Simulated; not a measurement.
Gas-phase electronic energies from the program, PBE0-D4/def2-TZVP geometries. CBS: MP2 limit from def2 TZ/QZ plus the TZ coupled-cluster correction, frozen cores. Functionals use def2-TZVPP. B3LYP here is the variant with VWN-RPA as its local correlation; programs differ in this. For Ge outer-core shells are correlated without core-valence functions, which leaves a few kJ/mol of doubt a bond. Scalar relativity is left out up to krypton. Each species was taken in one conformer, which may not be the lowest.

Reaction (germylene formation by 1,1-elimination): `[CH3][GeH2][BH][AlH2]` → `C[BH][AlH2]` + `[GeH2]`

`[CH3][GeH2][BH][AlH2]`:

Cartesian coordinates in Å:
```
C -0.804 -1.863 1.201
Ge -0.190 -0.028 0.878
B -0.128 0.536 -1.106
Al 1.266 1.919 -1.861
H -1.777 -2.016 0.733
H -0.893 -2.050 2.272
H -0.098 -2.578 0.779
H 1.151 0.189 1.618
H -1.195 0.960 1.525
H -0.984 0.036 -1.785
H 2.653 1.408 -2.457
H 0.999 3.488 -1.796
```

`C[BH][AlH2]`:

Z-matrix (Å, degrees):
```
C
B 1 1.558
H 1 1.094 2 114.3
H 1 1.091 2 117.4 3 130.8
H 1 1.106 2 102.6 3 -113.0
Al 2 2.128 1 127.0 3 -149.9
H 2 1.207 1 115.2 3 34.1
H 6 1.597 2 121.8 1 -85.9
H 6 1.596 2 121.4 1 95.4
```

`[GeH2]`:

Z-matrix (Å, degrees):
```
Ge
H 1 1.595
H 1 1.594 2 90.6
```

```tsv
level	ΔE (kJ/mol)	difference from CCSD(T)/CBS
PBE-D4	154.4	-6.6
r2SCAN-D4	168.2	7.2
PBE0-D4	162.2	1.2
B3LYP-D4	136.5	-24.5
ωB97X-V	158.1	-2.9
ωB97M-V	142.7	-18.3
B2PLYP	144.6	-16.4
PBE	146.8	-14.2
r2SCAN	166.1	5.1
PBE0	155.5	-5.5
B3LYP	124.3	-36.7
HF/def2-TZVPP	121.6	-39.4
MP2/def2-TZVPP	178.7	17.7
SCS-MP2/def2-TZVPP	162.5	1.5
CCSD/def2-TZVPP	158.9	-2.1
CCSD(T)/def2-TZVPP	164.9	3.9
HF/def2-QZVPP	119.3	-41.7
MP2/def2-QZVPP	175.7	14.7
SCS-MP2/def2-QZVPP	160.0	-1.0
HF/CBS(def2)	119.0	-42.0
MP2/CBS(def2)	174.8	13.8
CCSD/CBS(def2)	155.0	-6.0
CCSD(T)/CBS	161.0	0
```

Largest T1 diagnostic among the species: 0.012.

In def2-TZVPP, CCSD(T) changes the Hartree–Fock value by +43.3 kJ/mol (the triples alone add +6.0 kJ/mol) and MP2 changes it by +57.1 kJ/mol. From PBE to PBE0 (25 % exact exchange), in def2-TZVPP and without D4, ΔE moves by +8.7 kJ/mol. The D4 term adds +12.2 kJ/mol with B3LYP and +6.7 kJ/mol with PBE0; it sums over pairs of atoms, weighted by their polarisabilities, and B3LYP, whose exchange is more repulsive, gets the larger term.

CCSD(T)/CBS has its own doubt, a few kJ/mol and more with outer-core shells, so smaller differences from it don't rank the levels.

Wall times of runs on species here (3 to 12 atoms): PBE0-D4/def2-TZVPP single point (3 runs), 0.55 to 4.4 s each on 2 to 4 threads; B3LYP-D4/def2-TZVPP single point (3 runs), 0.7 to 7 s each on 2 to 4 threads; B97M-V/def2-TZVPP single point (2 runs), 1.7 to 2.8 s each on 2 threads; PBE0-D4/def2-TZVP relaxation (3 runs), 2.7 s to 1.8 min each on 2 to 4 threads; CCSD(T)/def2-TZVPP single point (3 runs), 1.2 s to 3.9 min each on 2 to 4 threads; MP2/def2-QZVPP single point (2 runs), 6 to 36 s each on 2 to 4 threads. They ran on AMD EPYC 9R45 or Arm Neoverse V1 (where recorded). Some hosts were shared, and the program was a development build.
